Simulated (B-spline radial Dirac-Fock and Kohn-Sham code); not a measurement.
Model: ΔSCF Dirac-Fock with Breit, self-energy and vacuum polarisation, finite nucleus, configuration average. Program: an atomic code on a B-spline grid. Free neutral atoms.

**Question.** Order these X-ray lines by photon energy, lowest first.
A. Re Kβ2''
B. Ir Kβ2'
C. Po Kα2
D. Th Kβ2'
E. Gd Kβ2''
F. Ir Kα2

**Answer.** E (49924.8 eV), F (63282.4 eV), A (71147.5 eV), B (75607.4 eV), C (76856.6 eV), D (108668.6 eV).

Values without a named source are computed, but for edge energies of neutral atoms, which are taken from tables.
